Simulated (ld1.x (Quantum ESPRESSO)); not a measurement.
## Scattering properties, RRKJ potential for nickel

ld1.x (Quantum ESPRESSO) 7.5 input, shortened:

```
&input
   title='Ni', zed=28., rel=1, dft='PBESOL', iswitch=3,
   config='[Ar] 3d9 4s1 4p0'
 /
 &inputp
   pseudotype=2, tm=.false., rho0=0.02, lloc=0,
   nlcc=.false.
 /
3
3P  2  1   6.00   0.00  0.65  0.65  0.0
3D  3  2   9.00   0.00  1.35  1.35  0.0
3S  1  0   2.00   0.00  1.00  1.00  0.0
 &test
   configts(1)='3s2 3p6 3d9 4s1 4p0'
 /
```

Occupied shells without a wave of their own: 4s. They enter only through the test configuration that unscreens the potential.

The phase is arctan(r·u′/u) with u = r·R(r), unwrapped; energies in Ry, scanned from -10 to 5 Ry. A pole is an energy at which the radial function vanishes at the test radius. The pseudo phase is shifted by a multiple of π to meet the all-electron one at the reference energy, and phase errors are pseudo minus all-electron; the curves can meet again beyond the range given. Levels narrower than the energy grid can be missing from the lists of poles.

```csv
channel,radius (bohr),reference energy (Ry),"poles, all-electron","poles, pseudo",unbroken range about the reference energy with phases within 0.05 rad,phase error 1 Ry above the reference energy (rad)
s,1.51,-7.77,-7.36,-7.37,below 0.0,-0.001
p,1.51,-4.88,-4.29,-4.29,below 2.6,-0.001
d,1.51,-0.34,0.76,0.78,below 4.2,+0.004
```

Phases in the p channel:

| E (Ry) | all-electron | pseudo |
| --- | --- | --- |
| -10.00 | 1.329 | 1.329 |
| -9.52 | 1.319 | 1.319 |
| -9.04 | 1.307 | 1.307 |
| -8.56 | 1.293 | 1.292 |
| -8.08 | 1.274 | 1.274 |
| -7.60 | 1.250 | 1.250 |
| -7.12 | 1.216 | 1.216 |
| -6.64 | 1.162 | 1.161 |
| -6.16 | 1.058 | 1.056 |
| -5.68 | 0.764 | 0.762 |
| -5.20 | -0.529 | -0.531 |
| -4.72 | -1.383 | -1.383 |
| -4.24 | -1.583 | -1.584 |
| -3.76 | -1.669 | -1.670 |
| -3.28 | -1.721 | -1.722 |
| -2.80 | -1.758 | -1.760 |
| -2.32 | -1.789 | -1.791 |
| -1.84 | -1.817 | -1.820 |
| -1.36 | -1.845 | -1.849 |
| -0.88 | -1.874 | -1.878 |
| -0.40 | -1.905 | -1.911 |
| 0.08 | -1.940 | -1.948 |
| 0.56 | -1.982 | -1.992 |
| 1.04 | -2.031 | -2.046 |
| 1.52 | -2.093 | -2.114 |
| 2.00 | -2.172 | -2.203 |
| 2.48 | -2.278 | -2.325 |
| 2.96 | -2.424 | -2.495 |
| 3.44 | -2.627 | -2.736 |
| 3.92 | -2.904 | -3.057 |
| 4.40 | -3.241 | -3.416 |
| 4.88 | -3.576 | -3.736 |

Timing: the run behind this needed 2.4 s of wall time on one thread (processor not recorded).
